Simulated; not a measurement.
Species: 3,3-dichloroprop-2-enylsilane, C₃H₆Cl₂Si, net charge 0, singlet state. 
Coordinates optimised at B3LYP-D3(BJ)/def2-TZVP:
```
C
H 1 1.0909
H 1 1.0926 2 107.73
C 1 1.4897 2 111.34 3 120.74
C 4 1.3286 1 126.01 2 26.12
H 4 1.0833 5 116.28 1 -177.46
Cl 5 1.7334 4 122.58 6 0.80
Cl 5 1.7336 4 123.17 6 -179.14
Si 1 1.8968 2 108.18 3 -116.72
H 9 1.4791 1 109.66 2 -61.18
H 9 1.4819 10 109.12 1 119.94
H 9 1.4827 10 109.66 11 119.40
```

Basis-set convergence of Hartree-Fock and MP2 correlation energies (hartree) with the program. Valence correlation only, unless marked. No spin-orbit coupling. Non-relativistic.

```json
[
 {"basis": "aug-cc-pV(D+d)Z", "functions": "219", "E(HF)": "-1325.02974", "E(corr, MP2)": "-0.83536"},
 {"basis": "aug-cc-pV(T+d)Z", "functions": "441", "E(HF)": "[?]", "E(corr, MP2)": "[?]"}
]
```

Question: Complete the blanks.

Answer: 
- aug-cc-pV(T+d)Z, E(HF): -1325.09658
- aug-cc-pV(T+d)Z, E(corr, MP2): -1.02207
